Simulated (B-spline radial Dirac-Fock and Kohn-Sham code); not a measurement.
# Bk⁸²⁺: eigenvalues, ΔSCF and the reference

System: berkelium as Bk⁸²⁺, configuration [Ne] 3s2 3p3.

The density-functional columns are spherical, spin-unpolarised Dirac-Kohn-Sham results without Breit or QED terms: −ε is minus the orbital energy of the initial state and ΔSCF the difference of two total energies. The reference in the last column comes from relaxed Dirac-Fock hole states (ΔSCF) with Breit and QED corrections and a finite nucleus. All numbers are from a radial atomic solver, in eV; a selection of levels is shown. For the 1s level of heavy atoms much of the gap between ΔSCF and the reference is the Breit and QED part, -879.9 eV here; for other levels the error of the functional can be larger.

```tsv
level	LDA −ε	LDA ΔSCF	Dirac-Fock
1s	139652.6	140566.3	139678.5
2s	32800.0	33024.6	33013.1
2p3/2	26991.0	27214.4	27157.9
3s	13137.1	13228.0	13203.5
3p	11947.1	12037.3	12009.5
```

Values without a named source are computed, but for edge energies of neutral atoms, which are taken from tables.
